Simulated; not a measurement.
An input meant for Ag(NH3)Cl (AgNClH3) (charge 0, singlet).

```yaml
crystal:
  periodic: [false, false, false]
  atoms:
    - {symbol: Ag, position_ang: [-0.003090, 0.001905, -1.244187]}
    - {symbol: N, position_ang: [0.002266, -0.001369, 0.911055]}
    - {symbol: H, position_ang: [-0.417257, 0.853418, 1.283601]}
    - {symbol: H, position_ang: [0.954166, -0.065476, 1.278784]}
    - {symbol: H, position_ang: [-0.527335, -0.793726, 1.281381]}
    - {symbol: Cl, position_ang: [-0.008751, 0.005247, -3.510643]}
basis:
  gaussian: {orbitals: cc-pVTZ-rifit}
magnetization: {spin_polarized: true, initial_magnetization: 0}
hamiltonian: {xc: {name: BHLYP}, dispersion: d3bjatm}
scf: {omitted_lower_state_checks: [starts]}
output: {forces: true}
```

```sh
$ dft run in.yaml --threads 4 --pin off --events-out ev --progress --plain --max-ram 3916MiB
```

(1) Predict how the program answers.

Results:

(1) The program refused the input. The basis set is misnamed or doesn't suit the job.
```
Functional definition: BHLYP
Error: [file] the basis set cc-pVTZ-RIFIT has no functions for Ag
```

Time and hardware: the run behind this (6 atoms in its input) lasted 0.05 s of wall time on 4 threads of Arm Neoverse V1. The host was shared, and the program was a development build.
